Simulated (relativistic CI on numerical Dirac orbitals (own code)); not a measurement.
Computed by Dirac-Coulomb-Breit CI, KLI orbitals optimised for each configuration, model QED, unscaled Slater integrals (own radial code, finite nucleus).

Configuration list (outside the closed core [Xe] 4f14): 5d¹⁰6s, 5d¹⁰6p, 5d¹⁰6d, 5d⁹6s², 5d¹⁰6f, 5d¹⁰5f, 5d⁹6s5f, 5d¹⁰6g, 5d¹⁰7s, 5d⁹6s6p, 5d¹⁰7p, 5d⁹6s5g, 5d¹⁰7d, 5d¹⁰5g, 5d¹⁰8s, 5d¹⁰8p, 5d⁹6s6d, 5d¹⁰8d, 5d⁹6s7s, 5d⁹6s7p. Double excitations out of closed p, d and f shells are left out; levels of such configurations are missing from the list, as are those of other unlisted configurations, and high levels can miss mixing partners.

At this charge configurations can still be misplaced by up to about 7 % of their energy. Levels and lines within the n = 5 or 6 shells can be off by up to 10 % or somewhat more, and those that change n by about 2 %, since core polarisation is missing. Levels that differ in their count of f electrons can be misplaced by several ten thousand cm⁻¹, since the correlation energy of f electrons is missing or only estimated; rates across such gaps can be off by orders of magnitude.

Outline of the computed level scheme of Rn VIII. Lowest level of each configuration: 5d¹⁰6s ²S1/2 at 0.0000 eV; 5d¹⁰6p ²P°1/2 at 14.3136 eV; 5d⁹6s² ²D5/2 at 34.3341 eV; 5d¹⁰5f ²F°5/2 at 36.9927 eV; 5d¹⁰6d ²D3/2 at 41.2091 eV; 5d⁹6s6p ⁴P°5/2 at 45.8078 eV; 5d¹⁰7s ²S1/2 at 47.3524 eV; 5d¹⁰7p ²P°1/2 at 53.2707 eV; 5d¹⁰6f ²F°5/2 at 62.7363 eV.

Some strong electric-dipole decays among the lowest 37 levels: 5d⁹6s6p ²P°1/2 → 5d¹⁰6s ²S1/2 (4.2e+10 s⁻¹); 5d⁹6s6p ²D°3/2 → 5d⁹6s² ²D3/2 (2.4e+10 s⁻¹); 5d⁹6s6p ²P°3/2 → 5d¹⁰6s ²S1/2 (2.1e+10 s⁻¹); 5d⁹6s6p ²P°1/2 → 5d⁹6s² ²D3/2 (2.1e+10 s⁻¹); 5d¹⁰6d ²D3/2 → 5d¹⁰6p ²P°1/2 (2.1e+10 s⁻¹); 5d⁹6s6p ²F°5/2 → 5d⁹6s² ²D3/2 (1.9e+10 s⁻¹); 5d⁹6s6p ⁴D°3/2 → 5d¹⁰6s ²S1/2 (1.9e+10 s⁻¹); 5d⁹6s6p ²D°5/2 → 5d⁹6s² ²D5/2 (1.8e+10 s⁻¹).

LS names give the leading component of a level, which can be under half, so a name can repeat, a term be missing and a line seem to break the LS rules.

The run behind this took 2.3 s (wall time) on one thread of Arm Neoverse V1. The host was shared with other jobs.
